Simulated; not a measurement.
The numbers below are computed, except where a source is named.
All-electron atom: Lr+ in [Hg] 5f14 6p5.5 7s2 7p0.5 (fractional occupations, a model configuration). Level of theory: Dirac Kohn-Sham, BLYP, spin-unpolarised, spherical densities, finite nucleus; open shells are shared between the two j in proportion to 2j + 1; Fermi nuclear charge, rms radius 5.95 fm (estimated from 0.836 A^(1/3) + 0.57 fm) (a radial shooting solver on a logarithmic mesh with Libxc functionals).

Normalised radial functions P(r) = r R(r) (large component), r in bohr:

r	6p3/2	6d5/2
0.0009413	0.0017	0.0000
0.001307	0.0030	0.0000
0.001799	0.0053	0.0000
0.002498	0.0094	0.0001
0.003468	0.0164	0.0002
0.004814	0.0281	0.0005
0.006682	0.0465	0.0013
0.009276	0.0740	0.0032
0.01288	0.1106	0.0072
0.01773	0.1499	0.0156
0.02462	0.1770	0.0321
0.03417	0.1591	0.0603
0.04744	0.0620	0.0990
0.06586	-0.1065	0.1325
0.09142	-0.2370	0.1224
0.1269	-0.1508	0.0285
0.1748	0.1539	-0.1182
0.2426	0.3330	-0.1849
0.3368	0.0130	-0.0330
0.4675	-0.4498	0.2220
0.649	-0.2910	0.2572
0.901	0.4307	-0.0393
1.251	0.9180	-0.4294
1.722	0.8207	-0.6518
2.391	0.4318	-0.6433
3.319	0.1342	-0.4648
4.608	0.0219	-0.2403
6.396	0.0015	-0.0805
8.879	0.0000	-0.0149
12.33	0.0000	-0.0012

6p3/2: eigenvalue -36.342 eV, 4 radial nodes at r = 0.0541, 0.151, 0.340, 0.749 bohr, <r> = 1.57 bohr, 90 % of the charge inside 2.28 bohr. 6d5/2 (empty): eigenvalue -9.329 eV, 3 radial nodes at r = 0.136, 0.351, 0.872 bohr, <r> = 2.57 bohr, 90 % of the charge inside 3.98 bohr.

Timing: the calculation behind this needed 0.24 s of wall time on one thread (processor not recorded).
